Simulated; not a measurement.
Au(CO)(vinyl) (C3H3AuO). The state is a triplet with charge 0. Geometry B3LYP-D4/def2-SVP; atoms count from 1.

```xyz
8

Au    0.989   -0.314    0.466
C     2.183   -1.320    1.693
O     2.908   -1.879    2.366
C    -0.219    0.697   -0.792
C    -1.652    0.536   -0.764
H     0.234    1.391   -1.521
H    -2.154   -0.248   -1.347
H    -2.288    1.138   -0.101
```

In the def2 sets Au takes a core potential; there is no spin–orbit coupling. At PBE0-D4/def2-TZVP a singlet of charge 0 lies 2.36 eV below the triplet, each at its own geometry.

**Question.** Estimate the Mulliken populations from the PBE0/def2-TZVP orbitals of the program.

**Answer.** 
```json
{"atom": "Au1", "charge (e)": "0.22", "spin (α − β)": "0.07", "d electrons": "9.35"}
{"atom": "C2", "charge (e)": "0.05", "spin (α − β)": "0.06", "d electrons": "–"}
{"atom": "O3", "charge (e)": "-0.03", "spin (α − β)": "0.03", "d electrons": "–"}
{"atom": "C4", "charge (e)": "-0.38", "spin (α − β)": "0.89", "d electrons": "–"}
{"atom": "C5", "charge (e)": "-0.32", "spin (α − β)": "0.92", "d electrons": "–"}
{"atom": "H6", "charge (e)": "0.16", "spin (α − β)": "0.02", "d electrons": "–"}
{"atom": "H7", "charge (e)": "0.14", "spin (α − β)": "0.00", "d electrons": "–"}
{"atom": "H8", "charge (e)": "0.14", "spin (α − β)": "0.00", "d electrons": "–"}
```
Mulliken values and Mayer orders depend strongly on the basis.

**Question.** Where does the spin sit?

**Answer.** Summed by element: Au 0.07, C 1.88, O 0.03, H 0.02, of 2 unpaired in all. Largest on single atoms: C5 0.92, C4 0.89, Au1 0.07.

**Question.** And the Mayer bond orders between bonded heavy atoms (over 0.3)?

**Answer.** Au1–C2 0.89 (1.99 Å); Au1–C4 0.93 (2.02 Å); C2–O3 2.39 (1.14 Å); C4–C5 1.18 (1.44 Å).
